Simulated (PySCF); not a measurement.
# Radial density of Po⁻ (polonium, charge -1)

CAM-B3LYP, [Xe] 4f14 5d10 6s2 6p5, 2P determinant. Calculation: PySCF 2.14, in aug-cc-pVQZ-PP with one added diffuse shell each of s, p, d, f, g type with ECP60MDF (8s8p6d4f3g, 117 functions); a scalar-relativistic core potential. This is the valence pseudo-density: the core potential removes the inner electrons and smooths the orbitals near the nucleus.

```
r (bohr)  4πr²ρ (e/bohr)  4πr²(ρα − ρβ)
 0.00480       2.248e-05         0.0000
 0.00807       5.545e-05         0.0000
  0.0136       0.0001194         0.0000
  0.0228       0.0002236         0.0000
  0.0384       0.0003273         0.0000
  0.0646       0.0004188         0.0000
   0.109        0.001025         0.0000
   0.183        0.009413         0.0000
   0.307          0.2237         0.0011
   0.517           6.230         0.0330
   0.870           23.08         0.0376
    1.46           8.998         0.1257
    2.46           3.161         0.4411
    4.14          0.8014         0.1367
    6.96         0.07387         0.0058
    11.7        0.001734        -0.0002
```

Energies and moments cover only the electrons outside the core potential. Spin-orbit coupling, absent here, splits the open shell strongly.
